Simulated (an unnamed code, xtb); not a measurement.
One start, two levels: C2H10OSi2 (intended: SMILES OC[SiH2]C[SiH3]), bond Si5-H15 stretched by 1.4 A.

```xyz
15

O      0.5343    -2.2312     2.0057
C     -0.1383    -1.4673     1.0444
Si     0.6321     0.2356     0.9214
C     -0.3150     1.2927    -0.2952
Si    -0.1152     0.6207    -2.0270
H      0.2206    -1.9108     2.8916
H     -0.0509    -1.9706     0.0600
H     -1.2176    -1.3742     1.2986
H      0.5842     0.8757     2.2440
H      2.0338     0.1167     0.4930
H     -1.3900     1.2998    -0.0215
H      0.0799     2.3287    -0.2606
H      1.3133     0.5649    -2.3717
H     -0.6967    -0.7271    -2.1087
H     -1.4748     2.3463    -3.8740
```
Charge 0, spin multiplicity 1.

With GFN2-xTB in xtb the first stationary point (minimum) lies 75.0 kcal/mol below the start; the intended bonds are there; point group C1.

Q: What does PBE0/def2-TZVP, restricted (unnamed code) give from the same start?

A: The same connectivity: the first stationary point (minimum) lies 87.5 kcal/mol below the start; the intended bonds are there; point group C1.
Bonds (Å): O1–C2 1.422, O1–H6 0.961, C2–Si3 1.893, C2–H7 1.093, C2–H8 1.101, Si3–C4 1.875, Si3–H9 1.495, Si3–H10 1.488, C4–Si5 1.873, C4–H11 1.096, C4–H12 1.096, Si5–H13 1.487, Si5–H14 1.488, Si5–H15 1.488; angles (°): C2–O1–H6 108.4, O1–C2–Si3 112.1, O1–C2–H7 106.2, O1–C2–H8 111.4, Si3–C2–H7 110.1, Si3–C2–H8 110.7, H7–C2–H8 106.1, C2–Si3–C4 112.5, C2–Si3–H9 106.4, C2–Si3–H10 109.8, C4–Si3–H9 110.2, C4–Si3–H10 110.1, H9–Si3–H10 107.6, Si3–C4–Si5 115.5 (the first ones only).  Bonds are judged by distance (1.2 times the sum of covalent radii, 1.32 for bridging hydrogen, 1.5 where pieces are held stiffly; atoms across a flat four-ring of two O, N, S or halogen bridges, and doubly bridged s-block atoms, are not joined).
